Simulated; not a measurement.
Isolated molecules relaxed with PBE0-D4/def2-TZVP; ΔE leaves out vibrations. CBS: MP2 limit from def2 TZ/QZ plus the TZ coupled-cluster correction, frozen cores. This one scheme is used for every species. For Ge outer-core shells are correlated without core-valence functions, which leaves a few kJ/mol of doubt a bond. Scalar relativity is left out up to krypton. One conformer a species, not always the lowest.

`BOCO` + `[SH][GeH3]` → `OC[S][GeH3]` + `BO`  (substitution at a C–O bond)

```tsv
species	CCSD(T)/CBS(def2) energy (Eh)
`BOCO`	-216.22063
`[SH][GeH3]`	-2476.30083
`OC[S][GeH3]`	-2590.72033
`BO`	-101.80414
```

**Question.** Work out ΔE.

**Answer.** ΔE = (-2590.72033) + (-101.80414) − (-216.22063) − (-2476.30083) = -0.00301 Eh = -7.9 kJ/mol.

Largest T1 diagnostic among the species: 0.014.

In def2-TZVPP, CCSD(T) changes the Hartree–Fock value by −17.3 kJ/mol (the triples alone add −3.2 kJ/mol) and MP2 changes it by −23.9 kJ/mol. From PBE to PBE0 (25 % exact exchange), in def2-TZVPP and without D4, ΔE moves by +3.2 kJ/mol. The D4 term adds −5.6 kJ/mol with B3LYP and −3.0 kJ/mol with PBE0; it sums over pairs of atoms, weighted by their polarisabilities, and B3LYP, whose exchange is more repulsive, gets the larger term.

B3LYP here is the variant with VWN-RPA as its local correlation; programs differ in this.

Wall times of runs on species here (5 to 10 atoms): PBE0-D4/def2-TZVPP single point (4 runs), 0.65 to 3.2 s each; CCSD(T)/def2-TZVPP single point (4 runs), 2.5 s to 2.7 min each. They ran on 2 to 4 threads of Arm Neoverse V1 or Intel Xeon Platinum 8375C (where recorded). Some hosts were shared, and the program was a development build.
